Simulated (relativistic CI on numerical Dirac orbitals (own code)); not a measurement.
## Electric-dipole lines of Db²²⁺

Method of calculation: Dirac-Coulomb-Breit CI, orbitals from a KLI potential per configuration, model QED, unscaled Slater integrals (own radial code, finite nucleus).

CI space (outside the closed core [Xe] 4f14 5d10): 5f3 6s2, 5f5, 5f4 6s, 5f3 6s 6p, 5f2 6s2 6p, 5f2 6s 6p2, 5f2 6s2 5g, 5f2 6s2 6d, 5f 6s2 6p 6d, 5f2 6s2 7s, 5f 6s2 6p2, 5f 6s 6p3, 6s2 6p3, 6s2 5g 6p2, 6s2 6p2 6d, 6s2 6p2 7s. Double excitations out of closed p, d and f shells are left out; levels of such configurations are missing from the list, as are those of other unlisted configurations, and high levels can miss mixing partners.

```tsv
λ vac (Å)	Lower	Upper	A (s⁻¹)	log gf	S velocity/length
391.76	5f3 6s2 4I°_9/2 [1]	5f4 6s 2G_7/2 [199]	1.68e+07	-2.51	1.01
391.80	5f3 6s2 4I°_9/2 [1]	5f4 6s 2G_9/2 [198]	4.17e+07	-2.02	0.54
392.88	5f3 6s2 4I°_9/2 [1]	5f4 6s 4G_11/2 [194]	1.20e+07	-2.48	0.41
394.48	5f3 6s2 4I°_9/2 [1]	5f4 6s 2G_7/2 [192]	3.05e+06	-3.25	0.72
411.04	5f3 6s2 4I°_9/2 [1]	5f4 6s 2F_7/2 [177]	1.01e+07	-2.69	1.16
415.16	5f3 6s2 4I°_9/2 [1]	5f4 6s 4F_9/2 [173]	4.90e+06	-2.90	0.72
421.49	5f3 6s2 4I°_9/2 [1]	5f4 6s 4F_7/2 [167]	2.11e+06	-3.35	1.57
429.76	5f3 6s2 4I°_9/2 [1]	5f4 6s 4G_11/2 [158]	1.63e+06	-3.27	0.86
434.64	5f3 6s2 4F°_3/2 [2]	5f4 6s 4D_1/2 [193]	2.31e+07	-2.88	0.95
440.01	5f3 6s2 4I°_9/2 [1]	5f4 6s 2G_7/2 [147]	4.99e+06	-2.94	1.56
445.29	5f3 6s2 4I°_9/2 [1]	5f4 6s 4I_9/2 [141]	7.63e+06	-2.64	1.55
448.09	5f3 6s2 4I°_11/2 [3]	5f4 6s 2G_9/2 [198]	5.51e+06	-2.78	0.72
455.81	5f3 6s2 4F°_3/2 [2]	5f4 6s 4P_3/2 [178]	3.99e+06	-3.30	1.58
456.96	5f3 6s2 4I°_11/2 [3]	5f4 6s 2K_13/2 [189]	1.75e+06	-3.11	0.50
466.72	5f3 6s2 4I°_9/2 [1]	5f4 6s 4H_7/2 [127]	2.83e+06	-3.13	2.01
469.55	5f3 6s2 4I°_11/2 [3]	5f4 6s 4H_11/2 [182]	3.61e+06	-2.84	2.16
479.25	5f3 6s2 2G°_9/2 [5]	5f4 6s 2G_7/2 [199]	2.56e+06	-3.15	1.84
497.65	5f3 6s2 4I°_9/2 [1]	5f4 6s 4F_9/2 [106]	1.99e+06	-3.13	4.43
537.85	5f3 6s2 4I°_13/2 [6]	5f4 6s 2I_13/2 [166]	1.70e+06	-2.99	1.92
545.73	5f3 6s2 4I°_11/2 [3]	5f4 6s 2K_13/2 [129]	2.25e+06	-2.85	1.21
562.09	5f3 6s2 4G°_5/2 [4]	5f4 6s 4G_7/2 [132]	2.44e+06	-3.03	1.20
565.65	5f3 6s2 4I°_11/2 [3]	5f4 6s 4K_13/2 [120]	3.15e+06	-2.67	3.64
569.66	5f3 6s2 4I°_13/2 [6]	5f4 6s 4I_15/2 [146]	2.90e+06	-2.65	4.87
575.25	5f3 6s2 4I°_13/2 [6]	5f4 6s 4I_15/2 [143]	1.35e+06	-2.97	2.60
598.55	5f3 6s2 4I°_11/2 [3]	5f4 6s 4K_11/2 [104]	1.81e+06	-2.93	2.20
618.83	5f3 6s2 2K°_15/2 [10]	5f4 6s 4K_17/2 [144]	3.06e+06	-2.50	4.49
716.95	5f3 6s2 4F°_3/2 [2]	5f4 6s 2F_5/2 [65]	1.86e+06	-3.07	2.71
745.90	5f3 6s2 2L°_15/2 [20]	5f4 6s 4K_17/2 [144]	1.85e+06	-2.56	2.45
840.00	5f3 6s2 2L°_17/2 [32]	5f4 6s 2L_15/2 [165]	1.65e+06	-2.55	4.64
1022.8	5f3 6s2 4F°_3/2 [2]	5f4 6s 6F_5/2 [34]	9.51e+05	-3.05	4.27
```

Terms are leading LS components. Brackets give the number of a level in order of energy, since labels repeat. The list gives strong lines, with weight on those to low levels, among the lowest 200 of 1906 levels, so that lines to higher ones, which can be the strongest, are missing. Levels whose partners in the same complex of configurations lie outside the list can be far off, and so can their lines. Rates are taken at the computed energies, electric ones in the length gauge. A velocity-to-length ratio far from 1 marks an uncertain rate.

At this charge transitions that keep the count of f electrons are usually good to a few per cent. Terms inside the open d or f shell come out 10 to 20 % too wide with unscaled integrals. Levels that differ in their count of f electrons can be misplaced by several ten thousand cm⁻¹, since the correlation energy of f electrons is missing or only estimated; rates across such gaps can be off by orders of magnitude.

LS names give the leading component of a level, which can be under half, so a name can repeat, a term be missing and a line seem to break the LS rules.

The calculation behind this took 2.3 s of wall time on one thread of Arm Neoverse V1. The host was shared with other jobs.
